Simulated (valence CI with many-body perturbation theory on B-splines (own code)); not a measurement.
Values are calculated unless marked as measured or tabulated.
# Rg97+ in three bases

Method: relativistic CI+MBPT: four valence electrons over a frozen Dirac-Fock core [Ne], a basis of 9 s, 9 p, 8 d, 6 f, 3 g, 1 h functions for each j, with the one-electron correlation potential Σ1 (screened to all orders), the two-electron term Σ2, the three-electron term Σ3, Breit, model QED; selected single and double excitations, second order for the rest, scaled by the run's own slope (own B-spline code, finite nucleus).

No measured spectrum was set against this ion. As an estimate, large intervals hold to a few tenths of a per cent, small ones and those within an open d or f shell to about a per cent. The start configuration was taken from a lighter ion of the sequence.

The reference run has the lowest level (3s^2 3p1/2^2) J=0 and an ionisation energy of 18852.5 eV. Its largest variational space holds 20000 state functions.

Levels are named by their leading jj configuration (3d3/2^4 stands for four electrons in 3d with j = 3/2), which in mixed levels can hold well under half, so a name can repeat and another be missing.

Changed runs:
A. basis 6 s, 6 p, 5 d, 3 f, 1 g
B. basis 5 s, 5 p, 4 d, 2 f

Excitation energies of the reference run in eV, and shifts in cm⁻¹:

```csv
Level,Reference,A,B
(3s^2 3p1/2 3p3/2) J=1,2832.1,+44,-285
(3s^2 3p1/2 3p3/2) J=2,2844.8,+196,+176
(3s 3p1/2^2 3p3/2) J=2,3160.6,+38,-348
(3s 3p1/2^2 3p3/2) J=1,3195.2,+106,-60
(3s^2 3p1/2 3d3/2) J=2,3200.7,+287,+320
(3s^2 3p1/2 3d3/2) J=1,3294.6,+506,+1358
(3s 3p1/2^2 3d3/2) J=1,3538.6,+158,-40
(3s 3p1/2^2 3d3/2) J=2,3552.4,+292,+446
(3s^2 3p1/2 3d5/2) J=2,3758.6,+338,+554
(3s^2 3p1/2 3d5/2) J=3,3763.6,+504,+1063
(3s 3p1/2^2 3d5/2) J=3,4088.5,+312,+328
(3s 3p1/2^2 3d5/2) J=2,4114.9,+485,+1065
Ionisation energy (eV),18852.5,-0.013,-0.13
```

Timing: 3 timed runs behind this took 16 to 49 s of wall time each, on one thread of Arm Neoverse N1. The hosts were shared, so the times are rough.
